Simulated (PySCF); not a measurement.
Spectrum to structure. Method: TDDFT wB97X-D/def2-SVPD, vertical, gas phase, core orbitals frozen in the response (PySCF). Geometries: PBE0-D3(BJ)/def2-SVP, one conformer each.

```json
{"state": "S1", "λ (nm)": "252.9", "f": "0.197"}
{"state": "S2", "λ (nm)": "242.2", "f": "0.0035"}
{"state": "S3", "λ (nm)": "225.1", "f": "0.022"}
{"state": "S4", "λ (nm)": "207.0", "f": "0.0051"}
{"state": "S5", "λ (nm)": "198.2", "f": "0.0053"}
{"state": "S6", "λ (nm)": "195.2", "f": "0.0011"}
{"state": "S7", "λ (nm)": "194.3", "f": "0.013"}
{"state": "S8", "λ (nm)": "189.7", "f": "0.013"}
{"state": "S9", "λ (nm)": "184.4", "f": "0.052"}
{"state": "S10", "λ (nm)": "181.6", "f": "0.042"}
```

Task: Which candidate is it? All have the formula C6H9NS.
A. `CN(C)C1=CC=CS1`
B. `C(C)(N(CC#C)C)=S`
C. `CCCC1=CN=CS1`
D. `CC#CCN(C)C=S`

Result: A. Its S1 lies at 4.90 eV; the nearest of the others has S1 at 5.49 eV. S1 is HOMO→LUMO (95%). Löwdin shares by element: HOMO carbon 46% or more, nitrogen 26% (atoms not listed hold the other 28%); LUMO carbon 49% or more, sulfur 21% (atoms not listed hold the other 31%). At the same level the other candidates give, for their lowest levels:
- `C#CCN(C)C(C)=S`: 355 nm (f 0.000); 243 nm (f 0.274); 205 nm (f 0.069); 197 nm (f 0.005); 194 nm (f 0.052); HOMO -7.83, LUMO 0.82 eV
- `CCCc1cncs1`: 226 nm (f 0.002); 221 nm (f 0.143); 200 nm (f 0.000); 198 nm (f 0.033); 181 nm (f 0.000); HOMO -8.84, LUMO 0.94 eV
- `CC#CCN(C)C=S`: 353 nm (f 0.000); 239 nm (f 0.307); 199 nm (f 0.058); 197 nm (f 0.030); 190 nm (f 0.048); HOMO -7.94, LUMO 0.82 eV

Conformer computed: `[CH3:1][N:2]([CH3:3])[c:4]1[cH:5][cH:6][cH:7][s:8]1`: C1–N2–C4–C5 -10°.

Run times: 4 timed runs behind this (TDDFT wB97X-D/def2-SVPD; inputs of 17 atoms) needed 82 s to 2.4 min of wall time each, on one thread (processor not recorded).
